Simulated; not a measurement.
C$_{3}$H$_{9}$BSi (`BC(=C)[SiH2]C`). Charge 0, multiplicity 1.

Z-matrix (Å, degrees):
```
Si
C 1 1.870
C 1 1.871 2 110.9
H 1 1.492 2 110.4 3 120.8
H 1 1.491 2 109.3 3 -120.4
H 2 1.092 1 110.8 3 -61.8
H 2 1.093 1 110.5 3 58.1
H 2 1.092 1 111.0 3 178.0
C 3 1.345 1 120.9 2 119.6
B 3 1.542 1 121.7 2 -59.8
H 9 1.090 3 123.0 1 0.4
H 9 1.089 3 121.1 1 -179.7
H 10 1.199 3 122.0 1 0.3
H 10 1.200 3 119.3 1 -179.8
```

Q: What are the harmonic wavenumbers in cm⁻¹ at PBE0-D4/def2-TZVP (finite differences of forces, unscaled)? (An estimate is asked.)

A: The calculation gave: 62, 137, 155, 164, 231, 330, 366, 499, 588, 620, 692, 710, 771, 882, 883, 908, 947, 982, 1020, 1060, 1193, 1274, 1280, 1445, 1450, 1452, 1637, 2191, 2201, 2560, 2637, 3051, 3103, 3137, 3138, 3185.

Q: Is this a minimum?

A: Yes, all 36 modes are real.

Q: Give the ideal-gas thermochemistry at 298.15 K and 1 bar (rigid rotor, harmonic oscillator; point group C1, symmetry number 1).

A: Zero-point energy 280.8 kJ/mol; H(298) − E = 304.3 kJ/mol; entropy 359.2 J/(mol·K), of which translation 164.1, rotation 111.6, vibration 83.5; G(298) − E = 197.3 kJ/mol. Modes under 100 cm⁻¹ are hindered rotations or soft bends, so the harmonic entropy is rough.

Wall-clock times of runs on this molecule (14 atoms): PBE0-D4/def2-TZVP relaxation, 48 s; PBE0-D4/def2-TZVP vibrational analysis, 5.9 min. They ran on 4 threads (processor not recorded). The program was a development build.
